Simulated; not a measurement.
Reactions of AlBrH$_{3}$NO (`[NH2][Al]([OH])[Br]`).

Isolated molecules relaxed with PBE0-D4/def2-TZVP; ΔE leaves out vibrations. CBS: MP2 limit from def2 TZ/QZ plus the TZ coupled-cluster correction, frozen cores. This one scheme is used for every species. Functionals use def2-TZVPP. Open shells (•) are unrestricted, without spin–orbit coupling. For Br, Ge, Se outer-core shells are correlated without core-valence functions, which leaves a few kJ/mol of doubt a bond. Scalar relativity is left out up to krypton. One conformer a species, not always the lowest.

| reaction | CCSD(T)/CBS(def2) (eV) |
| --- | --- |
| `[NH2][Al]([OH])[Br]` + `C[O][Ge][S]C` → `C[O][Al]([OH])[Br]` + `C[S][Ge][NH2]` | -0.26 |
| `[NH2][Al]([OH])[Br]` + NH₃ → `[NH2][Al]([NH2])[Br]` + H₂O | 0.43 |
| `[NH2][Al]([OH])[Br]` + `O[SiH3]` → `[OH][Al]([Br])[O][SiH3]` + NH₃ | -0.72 |
| `[NH2][Al]([OH])[Br]` + H₂ → `[NH2][AlH][Br]` + H₂O | 1.11 |
| `[NH2][Al]([OH])[Br]` → `[NH2][Al][Br]`• + `[OH]`• | ? |
| `[NH2][Al]([OH])[Br]` + `O[SiH2][SiH2]Cl` → `[OH][Al]([OH])[Br]` + `N[SiH2][SiH2]Cl` | -0.07 |
| `[NH2][Al]([OH])[Br]` + `CC(F)(F)[SeH]` → `[NH2][Al]([F])[Br]` + `CC(O)(F)[SeH]` | ? |
| `[NH2][Al]([OH])[Br]` + HCl → `[OH][Al]([Cl])[Br]` + NH₃ | -0.73 |
| `[NH2][Al]([OH])[Br]` + H₂S → `[NH2][Al]([OH])[SH]` + HBr | 0.54 |
| `[NH2][Al]([OH])[Br]` + `C=C[SiH2][SiH2]Cl` → `[NH2][Al]([OH])[SiH2]Cl` + `C=C[SiH2]Br` | ? |

**Question.** Fill in the missing values. (Estimate.)

**Answer.** The calculation gave: `[NH2][Al]([OH])[Br]` → `[NH2][Al][Br]`• + `[OH]`•: +5.72 eV; `[NH2][Al]([OH])[Br]` + `CC(F)(F)[SeH]` → `[NH2][Al]([F])[Br]` + `CC(O)(F)[SeH]`: -0.66 eV; `[NH2][Al]([OH])[Br]` + `C=C[SiH2][SiH2]Cl` → `[NH2][Al]([OH])[SiH2]Cl` + `C=C[SiH2]Br`: +0.59 eV.

Largest T1 diagnostic: 0.015, for `C[O][Ge][S]C`.

Wall-clock times of runs on species here (2 to 12 atoms): PBE0-D4/def2-TZVPP single point (27 runs), 0.05 to 6 s each; PBE0-D4/def2-TZVP vibrational analysis (24 runs), 0.15 s to 3.5 min each. They ran on 2 to 4 threads of various AMD EPYC, Arm Neoverse and Intel Xeon processors (where recorded). Some hosts were shared with other jobs. The program was a development build.
